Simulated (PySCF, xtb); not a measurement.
In(H)2(OH)(HOMe) (CH7InO2), SMILES CO.[OH][InH2] (of its parts, which are bonded in the computed structure), neutral, multiplicity 1.

Harmonic wavenumbers (cm⁻¹) from xtb with GFN2-xTB at its own minimum, in rising order: 47, 60, 93, 147, 156, 196, 308, 346, 394, 426, 483, 575, 636, 1024, 1044, 1132, 1278, 1403, 1460, 1461, 1607, 1661, 2955, 2962, 3020, 3507, 3670.

What does B3LYP-D3(BJ)/def2-SVP (PySCF 2.14.0) give at its own minimum? (An estimate is asked for; the answer gives what the named calculation found.)

64, 139, 164, 197, 258, 304, 351, 381, 415, 537, 573, 586, 781, 1041, 1086, 1178, 1340, 1461, 1481, 1501, 1761, 1781, 3015, 3105, 3144, 3826, 3832. Paired by order, the mean absolute difference is 83 cm⁻¹ and the zero-point energies are 45.8 and 49.0 kcal/mol.
